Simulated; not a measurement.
The numbers below are computed, except where a source is named.
Zn I, 30 electrons, occupied as [Ar] 3d10 4s2.

Level of theory: Dirac Kohn-Sham, PBEsol, spin-unpolarised, spherical densities, finite nucleus; Fermi nuclear charge, rms radius 3.9283 fm (a radial shooting solver on a logarithmic mesh with Libxc functionals).

Energy parts (Ry):
part                       energy
total                 -3589.31468
kinetic                3655.57358
electron-nucleus      -8662.48657
Hartree                1557.85303
exchange-correlation   -140.25473

Orbitals (lengths in bohr, moments of r in powers of bohr; r(max) is where P^2 peaks):
orbital	occ.	eigenvalue (Ry)	<1/r>	r(max)	<r^2>	small-component weight
1s1/2	2	-699.3086	30.21	0.03293	0.003409	1.17e-02
2s1/2	2	-85.02674	6.616	0.1895	0.06039	2.23e-03
2p1/2	2	-74.90179	6.575	0.1502	0.04722	2.22e-03
2p3/2	4	-73.14961	6.418	0.1530	0.04874	2.18e-03
3s1/2	2	-9.47283	2.095	0.5884	0.5371	4.98e-04
3p1/2	2	-6.26929	1.963	0.5868	0.5902	4.49e-04
3p3/2	4	-6.04385	1.924	0.5951	0.6086	4.39e-04
3d3/2	4	-0.76314	1.517	0.5637	1.119	2.96e-04
3d5/2	6	-0.73691	1.505	0.5667	1.143	2.92e-04
4s1/2	2	-0.44083	0.4943	2.090	8.203	3.80e-05
4p1/2	0	-0.08214	0.3133	3.007	22.23	1.47e-05
4p3/2	0	-0.07759	0.3066	3.065	23.19	1.41e-05

The highest occupied level is 4s1/2 at -5.998 eV. The density falls to 0.001 e/bohr^3 at r = 4.18 bohr. For comparison, the ionisation energy in NIST's Atomic Spectra Database is 9.394 eV (measured). In exact Kohn-Sham theory the highest level is minus the ionisation energy, but local and semilocal functionals leave it too shallow, through self-interaction and a potential that decays too fast; potentials with the right tail come closer.

Time and hardware: the calculation behind this took 0.1 s on one thread (processor not recorded).
